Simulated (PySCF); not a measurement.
A PySCF script (with the pyscf-properties extension) for the NMR shieldings of `B[C@@H](C)C[C@H](F)[SiH3]`, C4H12BFSi, on a GFN2-xTB geometry:

```python
import basis_set_exchange as bse
import numpy as np
from pyscf import gto, dft
from pyscf.prop import nmr

atoms = """
B    -1.000550    1.594149   -0.057061
C    -1.259492    0.050915    0.311640
C    -2.427360   -0.566151   -0.459229
C     0.045135   -0.694530   -0.007745
C     1.190417    0.089586    0.611084
F     0.928977    1.449606    0.319876
Si    2.942720   -0.320102   -0.053831
H    -1.270887    2.432261    0.715280
H    -0.913013    1.879377   -1.191457
H    -1.463549   -0.081072    1.380994
H    -2.539334   -1.623264   -0.217917
H    -3.353683   -0.055825   -0.206051
H    -2.269843   -0.471265   -1.531443
H     0.047612   -1.714040    0.383827
H     0.176107   -0.741826   -1.091511
H     1.130592    0.035810    1.704544
H     3.211494   -1.715174    0.292266
H     3.893156    0.583401    0.589555
H     2.921697   -0.122604   -1.500282
"""
names = dict.fromkeys(["B", "C", "F", "Si", "H"], "pcSseg-1")
basis = {el: gto.basis.parse(bse.get_basis(n, elements=[el], fmt="nwchem")) for el, n in names.items()}
mol = gto.M(atom=atoms, basis=basis, charge=0, verbose=0)
mf = dft.RKS(mol, xc="PBE0")
mf.grids.level = 2
mf.grids.alignment = dft.numint.BLKSIZE   # the property module wants whole blocks of grid points
mf.conv_tol = 1e-9
mf.kernel()

calc = nmr.RKS(mf)   # GIAO
C = mf.mo_coeff
Co = C[:, mf.mo_occ > 0]
resp = mf.gen_response(singlet=True, hermi=2)
def vind(x):   # induced exchange potential for any number of trial vectors
    d = np.einsum("pi,xij,qj->xpq", C, 2 * x.reshape(-1, C.shape[1], Co.shape[1]), Co, optimize=True)
    return np.einsum("xpq,pi,qj->xij", resp(d - d.transpose(0, 2, 1)), C, Co, optimize=True).ravel()
mo1, _ = nmr.rhf.solve_mo1(calc, with_cphf=vind)
sigma = calc.kernel(mo1)
for i, s in enumerate(sigma):   # ppm
    print("%2d %-2s %9.2f" % (i, mol.atom_pure_symbol(i), np.trace(s) / 3))
```

**Question.** Give the expected output.

**Answer.** 
```
 0 B      49.45
 1 C     157.95
 2 C     170.92
 3 C     139.03
 4 C      90.48
 5 F     402.93
 6 Si    419.64
 7 H      25.92
 8 H      26.37
 9 H      30.00
10 H      30.42
11 H      30.51
12 H      30.88
13 H      29.80
14 H      29.76
15 H      26.96
16 H      27.86
17 H      27.55
18 H      27.83
```

These numbers come from an equivalent density-fitted implementation of the same equations, which agrees with the script to about 0.01 ppm for H and up to a few tenths of a ppm for heavy atoms, so last digits may differ.

Size and cost of the density-fitted run: 186 basis functions, 31 s wall time on 1 thread of an Arm Neoverse V2, shared host; peak memory 0.84 GiB.
